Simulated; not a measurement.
Program: an electronic-structure code.

Input:

```yaml
accuracy: low
crystal:
  lattice:
    - [0.0, 5.43, 5.43]
    - [5.43, 0.0, 5.43]
    - [5.43, 5.43, 0.0]
  atoms:
    - { symbol: Si, position: [0.00122141, 0.07761894, -0.03517696] }
    - { symbol: Si, position: [0.15718079, 0.15081559, 0.12276439] }
    - { symbol: Si, position: [0.0155872, 0.01740586, 0.48546238] }
    - { symbol: Si, position: [0.17526932, 0.13017417, 0.61204192] }
    - { symbol: Si, position: [0.04527202, 0.50660612, -0.0585919] }
    - { symbol: Si, position: [0.07227685, 0.69767981, 0.12417264] }
    - { symbol: Si, position: [-0.00070705, 0.49175264, 0.47728752] }
    - { symbol: Si, position: [0.10170211, 0.62006025, 0.59192295] }
    - { symbol: Si, position: [0.63776009, -0.0588158, -0.04272992] }
    - { symbol: Si, position: [0.64309387, 0.19828661, 0.12186625] }
    - { symbol: Si, position: [0.58076234, -0.06366603, 0.44256819] }
    - { symbol: Si, position: [0.64437238, 0.12622672, 0.56058811] }
    - { symbol: Si, position: [0.45636479, 0.55592024, 0.02305681] }
    - { symbol: Si, position: [0.65064543, 0.59178164, 0.15231934] }
    - { symbol: Si, position: [0.49091596, 0.47528823, 0.52505399] }
    - { symbol: Si, position: [0.6143475, 0.57232578, 0.65249164] }
    - { symbol: P, position: [0.42623979, 0.28397463, 0.94986707], spin: 1.0 }
magnetization:
  spin_polarized: true
basis:
  ecutwfc: 420.0
kpoints:
  mp_grid: { grid: [2, 2, 2] }
hamiltonian:
  xc: pbe
  pseudopotentials: { kind: paw, paw: { folder: soft_1 } }
scf:
  occupations: { method: fermi_dirac, width: 0.02 }
  lower_state_search: "off"
  max_iter: 51
md:
  timestep: 3.0
  n_steps: 25
  ensemble: nve
  temperature: 2100.0
  initial_velocities: maxwell_boltzmann
  seed: 246298
  friction: 0.01
```

Command:

```bash
$ dft run input.yaml --threads 1 --pin off --max-ram 3072MiB --backend cpu --events-out ev --progress --plain --runs-dir out
```

Q: What does the program answer?

A: The program refused the input.

```
Error: invalid value for `md.friction`: only applies to ensemble: nvt_langevin or npt_langevin — drop it or switch ensemble
```

Time and hardware: the PBE dynamics run behind this (17 atoms in its input) lasted 0.1 s of wall time on one thread of AMD EPYC 7R43 (Zen 3). The host was shared, and the program was a development build.
